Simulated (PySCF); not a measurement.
B(F)(vinyl)(NH2) (C₂H₅BFN), SMILES C=CB(F)N. Heavy atoms are numbered as in [B:1]([F:2])([CH:3]=[CH2:4])[NH2:8]. Hydrogens are named by the atom that carries them.

Geometry: B3LYP-D3(BJ)/def2-SVP. The structure was generated by enumeration, and PubChem lists no compound with its InChIKey, so it may never have been made. One conformer was computed; it need not be the lowest.

The numbers are results of PySCF with HF/def2-TZVP, not measurements.

ESP charges are fitted to the potential on shells at 1.4 to 2.0 van der Waals radii. Atomic charges (e), one atom of each kind:

| atom | meta-Löwdin | Löwdin | ESP fit | IAO | Mulliken |
|---|---|---|---|---|---|
| B1 | 0.54 | -0.75 | 0.93 | 0.64 | 0.66 |
| F2 | -0.39 | ___ | -0.38 | -0.41 | -0.37 |
| C3 (CH) | -0.24 | -0.13 | -0.44 | -0.31 | -0.35 |
| C4 (CH2) | -0.18 | -0.15 | -0.34 | -0.23 | -0.20 |
| H on C3 | 0.11 | ___ | 0.18 | 0.14 | 0.12 |
| H on C4 | 0.11 | ___ | 0.19 | 0.14 | 0.13 |
| N8 (NH2) | -0.53 | ___ | -1.20 | -0.65 | -0.61 |
| H on N8 | 0.24 | 0.18 | 0.45 | 0.28 | 0.26 |

Q: What belongs in the gaps? (Estimate from the structure and the level; the computed values follow.)

A: 
- F2, Löwdin: 0.24
- H on C3, Löwdin: 0.15
- H on C4, Löwdin: 0.12
- N8 (NH2), Löwdin: 0.03

Q: Give the Mayer and Wiberg (Löwdin basis) orders of the bonds. (An estimate is asked for; the answer gives what the named calculation found.)

A: 
| bond | Mayer | Wiberg |
|---|---|---|
| B1–F2 | 1.01 | 1.93 |
| B1–C3 | 1.00 | 1.17 |
| C3–C4 | 1.90 | 2.12 |
| B1–N8 | 1.28 | 1.81 |
